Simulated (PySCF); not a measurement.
One formula, C3H11FSi2, several structures.

PySCF, B3LYP/def2-SVPD, density fitting, gas phase; each molecule at its own PBE0-D3(BJ)/def2-SVP geometry, one conformer. Singlet excitations by full TDDFT with frozen cores, triplets by Tamm–Dancoff TDDFT and ionisation energies by ΔSCF, from the lowest of the holes tried. 

Torsions of the conformers computed, which needn't be the lowest (atom-mapped SMILES):
- `[CH3:1][SiH2:2][C@H:3]([F:4])[CH2:5][SiH3:6]`: C1–Si2–C3–F4 57°, Si2–C3–C5–Si6 165°
- `[F:1][CH2:2][C@@H:3]([SiH3:4])[CH2:5][SiH3:6]`: F1–C2–C3–Si4 172°, C2–C3–C5–Si6 58°
- `[F:1][CH2:2][SiH2:3][CH2:4][CH2:5][SiH3:6]`: F1–C2–Si3–C4 -55°, C2–Si3–C4–C5 176°, Si3–C4–C5–Si6 -179°
- `[CH3:1][C@H:2]([F:3])[CH:4]([SiH3:5])[SiH3:6]`: C1–C2–C4–Si5 77°
- `[CH3:1][CH2:2][SiH2:3][C@@H:4]([F:5])[SiH3:6]`: C1–C2–Si3–C4 172°, C2–Si3–C4–F5 -60°
- `[CH3:1][C:2]([SiH3:3])([SiH3:4])[CH2:5][F:6]`: C1–C2–C5–F6 -179°
- `[CH3:1][SiH2:2][CH2:3][C@@H:4]([F:5])[SiH3:6]`: C1–Si2–C3–C4 -76°, Si2–C3–C4–F5 48°
- `[CH3:1][C@@H:2]([CH2:3][F:4])[SiH2:5][SiH3:6]`: C1–C2–C3–F4 66°, C1–C2–Si5–Si6 -67°

Reference: `C[SiH2][C@H](F)C[SiH3]`, with HOMO energy -7.78 eV, LUMO energy 0.01 eV, lowest singlet excitation 6.90 eV, lowest triplet excitation 6.67 eV, mean polarisability 95.1 au, dipole moment 1.76 D and vertical ionisation energy 9.80 eV.

Changes against it:

```csv
molecule,Δ electronic energy (kcal/mol),Δ HOMO energy (eV),Δ LUMO energy (eV),Δ lowest singlet excitation (eV),Δ lowest triplet excitation (eV),Δ mean polarisability (au),Δ dipole moment (D),Δ vertical ionisation energy (eV)
CC[SiH2][C@@H](F)[SiH3],+5.8,-0.23,+0.06,+0.06,-0.21,-0.5,-0.49,+0.22
CC([SiH3])([SiH3])CF,+8.9,-0.13,+0.01,+0.13,+0.09,-0.8,+0.22,+0.06
C[SiH2]C[C@@H](F)[SiH3],+0.1,-0.01,+0.03,+0.01,-0.05,+0.4,-0.60,-0.01
C[C@@H](CF)[SiH2][SiH3],+3.3,+0.04,-0.06,-0.08,-0.50,+2.6,+0.44,-0.05
```

Rows whose labels were lost:

```tsv
row	Δ electronic energy (kcal/mol)	Δ HOMO energy (eV)	Δ LUMO energy (eV)	Δ lowest singlet excitation (eV)	Δ lowest triplet excitation (eV)	Δ mean polarisability (au)	Δ dipole moment (D)	Δ vertical ionisation energy (eV)
P	+5.0	+0.03	-0.01	-0.04	-0.06	+1.1	-0.13	-0.13
Q	+7.6	-0.17	-0.10	+0.07	+0.07	+0.6	+0.11	+0.12
R	+2.0	-0.71	-0.02	+0.67	+0.62	-1.7	-0.28	+0.66
```

**Question.** Which row belongs to which of `FC[C@@H]([SiH3])C[SiH3]`, `FC[SiH2]CC[SiH3]` and `C[C@H](F)C([SiH3])[SiH3]`?

**Answer.** P = `FC[SiH2]CC[SiH3]`, Q = `FC[C@@H]([SiH3])C[SiH3]` and R = `C[C@H](F)C([SiH3])[SiH3]`. P and Q are told apart most clearly by the electronic energy (+5.0 against +7.6 kcal/mol); P and R are told apart most clearly by the vertical ionisation energy (-0.13 against +0.66 eV); Q and R are told apart most clearly by the lowest singlet excitation (+0.07 against +0.67 eV).

Run times: 8 timed runs behind this (TDDFT B3LYP/def2-SVPD; inputs of 17 atoms) took 1.7 to 4.9 min of wall time each (median 3.3 min), on one thread (processor not recorded).
